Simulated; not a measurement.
The numbers below are computed, except where a source is named.
Neutral zirconium, configuration [Kr] 4d1.75 5s2 5p0.25 (fractional occupations, a model configuration).

Code: a radial shooting solver on a logarithmic mesh with Libxc functionals. Model: scalar-relativistic Kohn-Sham, exchange-only B88, spin-polarised, spherical densities, finite nucleus; open shells are filled with parallel spins first (spin-orbit coupling, left out, can overturn this in heavy ions); Fermi nuclear charge, rms radius 4.2694 fm.

Energy parts (hartree):
| part | energy |
|---|---|
| total | -3597.05914 |
| kinetic | 3700.29986 |
| electron-nucleus | -8662.79603 |
| Hartree | 1477.85400 |
| exchange | -112.41697 |

Orbitals (lengths in bohr, moments of r in powers of bohr):
| orbital | occ. | eigenvalue (hartree) | <r^2> | <1/r> |
|---|---|---|---|---|
| 1s up | 1 | -655.1721 | 0.001853 | 41.26 |
| 1s down | 1 | -655.1722 | 0.001853 | 41.26 |
| 2s up | 1 | -90.77717 | 0.03117 | 9.249 |
| 2s down | 1 | -90.77239 | 0.03117 | 9.250 |
| 2p up | 3 | -80.96213 | 0.02454 | 9.014 |
| 2p down | 3 | -80.95862 | 0.02454 | 9.014 |
| 3s up | 1 | -14.86117 | 0.2412 | 3.139 |
| 3s down | 1 | -14.85833 | 0.2412 | 3.139 |
| 3p up | 3 | -11.66481 | 0.2491 | 2.981 |
| 3p down | 3 | -11.66166 | 0.2491 | 2.980 |
| 3d up | 5 | -6.41605 | 0.2480 | 2.739 |
| 3d down | 5 | -6.41126 | 0.2478 | 2.740 |
| 4s up | 1 | -2.01543 | 1.673 | 1.115 |
| 4s down | 1 | -1.97949 | 1.657 | 1.122 |
| 4p up | 3 | -1.20723 | 2.160 | 0.9752 |
| 4p down | 3 | -1.16477 | 2.132 | 0.9829 |
| 4d up | 1.75 | -0.14738 | 6.230 | 0.6063 |
| 4d down | 0 | -0.09698 | 6.959 | 0.5948 |
| 5s up | 1 | -0.16782 | 15.15 | 0.3532 |
| 5s down | 1 | -0.13241 | 17.11 | 0.3324 |
| 5p up | 0.25 | -0.05263 | 31.38 | 0.2496 |
| 5p down | 0 | -0.03337 | 40.47 | 0.2212 |

The highest occupied level is 5p up at -1.432 eV. The configuration is held as typed, so some empty levels lie below it. The density falls to 0.001 e/bohr^3 at r = 5.17 bohr. Spin moment in Bohr magnetons: 2. The electron density at the nucleus is 7.614e+04 e/bohr^3 (large components only). The spin density at the nucleus is 0.014 e/bohr^3 (1s 0.005, 2s -0.218, 3s 0.127, 4s -1.381, 5s 1.481).

Run time: the calculation behind this took 0.24 s on one thread of AMD EPYC 7R43. The host was shared with other jobs, which can slow a run.
